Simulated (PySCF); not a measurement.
Frontier orbitals and the lowest excitations

ZrCpCl3, C₅H₅Cl₃Zr (singlet state).
Geometry (PBE0-D3(BJ)/def2-SVP, Å), atoms numbered from 1 in this order:
```xyz
14
C5H5Cl3Zr angstrom
Zr     0.076    0.000   -1.350
C     -1.248   -0.091    0.752
C     -0.502    1.114    0.808
C      0.869    0.774    0.884
C      0.972   -0.641    0.891
C     -0.335   -1.175    0.814
H     -2.331   -0.171    0.662
H     -0.911    2.122    0.767
H      1.704    1.474    0.912
H      1.898   -1.213    0.928
H     -0.597   -2.231    0.781
Cl     2.300   -0.003   -2.121
Cl    -0.959    1.865   -2.344
Cl    -0.957   -1.867   -2.342
```

Method: TDDFT B3LYP/def2-SVPD, vertical, gas phase, core orbitals frozen in the response, def2 core potentials past Kr in PySCF. Spin–orbit coupling is left out.

Frontier orbitals with the atoms that hold most of them (Löwdin shares over 4%, at most four atoms):

```tsv
orbital	ε (eV)	atoms
HOMO-3	-9.13	Cl12 28%, Cl14 27%, Cl13 24%, Zr1 7%
HOMO-2	-8.70	Cl13 33%, Cl14 33%, Cl12 32%
HOMO-1	-7.83	C2 19%, C4 18%, Cl12 17%, Cl14 11%
HOMO	-7.82	C3 19%, Cl13 18%, C6 15%, C5 15%
LUMO	-2.35	Zr1 57%, Cl14 10%, Cl12 10%, Cl13 5%
LUMO+1	-2.34	Zr1 57%, Cl13 11%, Cl12 8%, Cl14 6%
LUMO+2	-1.98	Zr1 69%, Cl13 8%, Cl12 8%, Cl14 8%
```

Problem. How does S1 compare with the orbital gap of 5.47 eV?

Solution. S1 is at 4.37 eV (f = 0.0001), 1.10 eV below the gap, made of HOMO→LUMO/LUMO+1 (≥50%), HOMO-1→LUMO/LUMO+1 (≥41%). Without the coupling terms of the response equations the lowest excitation would equal the gap.

For S1 the Löwdin share of zirconium is at most 15% in HOMO and 57% in LUMO+1 (ligand-to-metal charge transfer by this measure).

Next come S2 at 4.45 eV (f 0.014), HOMO→LUMO/LUMO+1 (≥63%), HOMO-1→LUMO/LUMO+1 (≥28%); S3 at 4.54 eV (f 0.012), HOMO-1→LUMO/LUMO+1 (≥61%), HOMO→LUMO/LUMO+1 (≥25%); S4 at 4.54 eV (f 0.011), HOMO-1→LUMO/LUMO+1 (≥56%), HOMO→LUMO/LUMO+1 (≥33%); S5 at 4.76 eV (f 0.020), HOMO→LUMO+2 (90%).

Orbitals of the list HOMO-3 to LUMO+2 that lie within 0.01 eV of each other are written together with a slash and their weights summed (≥ marks a lower bound); for degenerate orbitals outside that list single weights are arbitrary.

Löwdin shares depend on the basis, the more so with diffuse functions.

Timing: the TDDFT B3LYP/def2-SVPD run behind this (14 atoms in its input) took 71 s (wall time) on one thread of Arm Neoverse V2, with a peak memory of 1.2 GiB. The host was shared with other jobs, which can slow a run.
